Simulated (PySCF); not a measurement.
# Finite-field polarisability of Ge²⁺ (germanium, charge +2)

[Ar] 3d10 4s2, closed-shell 1S. Calculation: PySCF 2.14, in aug-cc-pVQZ-PP with ECP10MDF (7s6p5d3f2g, 89 functions); a scalar-relativistic core potential. Frozen: 3s2 3p6 3d10. Energy changes in a uniform field (μhartree):

```json
{"axis": "x", "F (au)": "0.0041", "HF": "-100.568", "MP2": "-98.061", "CCSD": "-96.273", "CCSD(T)": "-96.273"}
{"axis": "x", "F (au)": "0.0082", "HF": "-402.296", "MP2": "-392.271", "CCSD": "-385.125", "CCSD(T)": "-385.125"}
```

Question: Derive α along x at CCSD(T) from the two fields.

Answer: With ΔE = −αF²/2 − γF⁴/24, α = −(16 ΔE(F) − ΔE(2F))/(6F²) = 11.45 bohr³.

Question: And the mean polarisability at each level?

Answer: HF 11.97, MP2 11.67, CCSD 11.45, CCSD(T) 11.45 bohr³.
